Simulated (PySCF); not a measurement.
Geometry (Å), atoms numbered from 1 in this order:
```xyz
17

Ti   -0.2670   -0.4912   -1.3300
C     0.3349    0.5377    0.6754
C     1.1854    1.7626    0.6519
C    -1.0848    0.4936    0.6196
C    -1.4946   -0.8581    0.6057
C    -0.3314   -1.6671    0.6787
C     0.7892   -0.8100    0.7274
H     2.1577    1.5560    0.1841
H     1.3658    2.1243    1.6770
H     0.6970    2.5691    0.0871
H    -1.7406    1.3585    0.5449
H    -2.5170   -1.2183    0.5016
H    -0.3077   -2.7548    0.6474
H     1.8315   -1.1230    0.7472
Br    1.9310   -0.4937   -2.2070
Br   -1.2818    1.3583   -2.3927
Br   -1.2963   -2.3445   -2.3579
```

Geometry: PBE0-D3(BJ)/def2-SVP; GIAO shifts from PySCF, gas phase, non-relativistic, averaged over equivalent atoms.

At PBE/pcSseg-1 (pcSseg-2 on Ti) (333 basis functions):
```
         atoms  δ (ppm)
           Ti1   -180.1
            C2    137.1
         C4/C7    123.1
         C5/C6    121.2
            C3     22.1
       H11/H14     6.80
       H12/H13     6.56
     H8/H9/H10     2.38
Br15/Br16/Br17   1538.6
```

δ = σ(ref) − σ, references computed at the same level: 49Ti (-987.14 ppm) against TiCl4; 13C (180.03 ppm), 1H (31.20 ppm) against TMS; HBr for 79Br (2551.78 ppm).

Problem. What do these become at PBE0/pcSseg-1 (pcSseg-2 on Ti)?

Solution. 
```tsv
atoms	δ at PBE0/pcSseg-1 (pcSseg-2 on Ti)	change
Ti1	-191.5	-11.4
C2	139.2	+2.1
C4/C7	126.1	+3.0
C5/C6	123.9	+2.7
C3	20.7	-1.4
H11/H14	7.03	+0.23
H12/H13	6.71	+0.15
H8/H9/H10	2.39	+0.01
Br15/Br16/Br17	1459.7	-78.9
```

Shifts are taken against calculated references (same method and geometry level): 49Ti (σref -940.31) against TiCl4; 13C (σref 184.41), 1H (σref 31.27) vs TMS; 79Br (σref 2584.45) vs HBr.

The largest change is at Br15/Br16/Br17 (bromine bonded to Ti). Cost: 333 basis functions. The order of the carbon signals is the same at both levels.

Relativistic effects, spin–orbit coupling among them, are left out; they matter for Br and for the light atoms bonded to it. The averaged Br atoms aren't alike in the static structure (σ from 924 to 1060 ppm); the average presumes fast exchange among these sites.

Wall-clock times with 17 atoms in the input: PBE/pcSseg-1 Ti:pcSseg-2 NMR shielding, 1.7 min; PBE0/pcSseg-1 Ti:pcSseg-2 NMR shielding, 1.9 min. They ran on 2 threads of Intel Xeon at 2.6 GHz. This isn't a like-for-like benchmark. The hosts were shared with other jobs, which can slow a run.
